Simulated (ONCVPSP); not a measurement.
# PBE ONCV dataset for indium (In), fully relativistic all-electron reference.

In (Z = 49), optimised norm-conserving Vanderbilt (ONCV), made with ONCVPSP 4.0.1 (PBE, fully relativistic). Core [Kr] 4d10, reference 5s2 (charge +1). Waves: 5s: rc 1.55 bohr, ncon 4, nbas 8, qcut 5 1/bohr, local; p scattering state at 0.04 Ha: rc 1.55 bohr, ncon 4, nbas 9, qcut 5.2 1/bohr, 2 projectors, debl 3 Ha; d scattering state at 0.19 Ha: rc 1.65 bohr, ncon 3, nbas 7, qcut 5.2 1/bohr, 3 projectors, debl 3.5 Ha. Local part: the s channel. Core correction: polynomial model core, fcfact 0.3.

Open shells are filled in proportion to 2j + 1.

Problem. Does the generator finish with these settings?

Solution. No. ONCVPSP 4.0.1 stopped with "optimize: ERROR ps0norm > uunorm, code will stop": the continuity conditions at rc already need more norm inside rc than the all-electron wave has, so norm conservation cannot be met. It happened in the s channel.

The ONCVPSP run behind this lasted 0.39 s of wall time on one thread (processor not recorded).
